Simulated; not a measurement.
Reaction (cleavage of the Sb–B bond): `N[BH][SbH2]` + `CCN` → `CC[NH][SbH2]` + `BN`

Program: an electronic-structure code. Geometries: PBE0-D4/def2-TZVP. ΔE: electronic, gas phase. CBS: MP2 limit from def2 TZ/QZ plus the TZ coupled-cluster correction, frozen cores. This one scheme is used for every species. DFT in def2-TZVPP. Elements past krypton have def2 core potentials. For Sb outer-core shells are correlated without core-valence functions, which leaves a few kJ/mol of doubt a bond. One conformer a species, not always the lowest.

```
             level  ΔE (kJ/mol)
            PBE-D4         27.3
               PBE         29.7
            r2SCAN         25.9
SCS-MP2/def2-TZVPP         16.6
     HF/def2-QZVPP         19.5
SCS-MP2/def2-QZVPP         15.8
     MP2/CBS(def2)         20.0
    CCSD/CBS(def2)         23.1
```

Q: What does CCSD(T)/CBS give? (An estimate is asked.)

A: Computed: +22.1 kJ/mol. The listed levels differ from it by 5.2, 7.6, 3.8, -5.5, -2.6, -6.3, -2.1, 1.0 kJ/mol.

Largest T1 diagnostic among the species: 0.014.

The D4 term adds −3.7 kJ/mol with B3LYP and −2.1 kJ/mol with PBE0; it sums over pairs of atoms, weighted by their polarisabilities, and B3LYP, whose exchange is more repulsive, gets the larger term.

B3LYP here is the variant with VWN-RPA as its local correlation; programs differ in this.

CCSD(T)/CBS has its own doubt, a few kJ/mol and more with outer-core shells, so smaller differences from it don't rank the levels.

Wall times of runs on species here (6 to 12 atoms): PBE-D4/def2-TZVPP single point (4 runs), 0.7 to 2.9 s each on 2 to 4 threads; MP2/def2-QZVPP single point (3 runs), 8.5 to 28 s each on 2 to 4 threads; PBE0-D4/def2-TZVP relaxation (4 runs), 3.3 to 34 s each on 2 to 4 threads; PBE0-D4/def2-TZVP vibrational analysis (3 runs), 9 to 87 s each on 2 threads. They ran on Arm Neoverse V1 or Arm Neoverse V2 (where recorded). Some hosts were shared, and the program was a development build.
